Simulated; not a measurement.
Reactions of C2H7NOSi (`CN[SiH2]C=O`).

Isolated molecules relaxed with PBE0-D4/def2-TZVP; ΔE leaves out vibrations. CCSD(T)/CBS adds triple-zeta CCSD(T) − MP2 to the extrapolated MP2 energy (def2 sets, frozen cores). This one scheme is used for every species. DFT in def2-TZVPP. Elements past krypton have def2 core potentials. For Mo outer-core shells are correlated without core-valence functions, which leaves a few kJ/mol of doubt a bond. One conformer a species, not always the lowest.

| reaction | CCSD(T)/CBS(def2) (kJ/mol) |
| --- | --- |
| `CN[SiH2]C=O` + `C=N` → `C=N[SiH2]NC` + `C=O` | -61 |
| `CN[SiH2]C=O` → `C[Si@H]1O[C@@H]1N` | -29 |
| `CN[SiH2]C=O` + HCl → `O=C[SiH2]Cl` + CH₃NH₂ | -41 |
| `CN[SiH2]C=O` → `CN(C)[Si]O` | ? |
| `CN[SiH2]C=O` + `[OH][Mo]([OH])([F])([F])([F])[Cl]` → `C[O][Mo]([OH])([F])([F])([F])[Cl]` + `N[SiH2]C=O` | -37 |

(1) Fill in the missing values. (Best estimate.)

Largest T1 diagnostic: 0.025, for `[OH][Mo]([OH])([F])([F])([F])[Cl]`, so its coupled-cluster energy is less sure.

## Answers

(1) The calculation gave: `CN[SiH2]C=O` → `CN(C)[Si]O`: -130.9 kJ/mol.

Wall times of runs on species here: PBE0-D4/def2-TZVP vibrational analysis (9 runs), 1.5 s to 1.9 min each. They ran on 2 to 4 threads of various AMD EPYC, Arm Neoverse and Intel Xeon processors (where recorded), plus one NVIDIA H100 GPU for one of the runs. Some shared hosts and GPUs; development build.
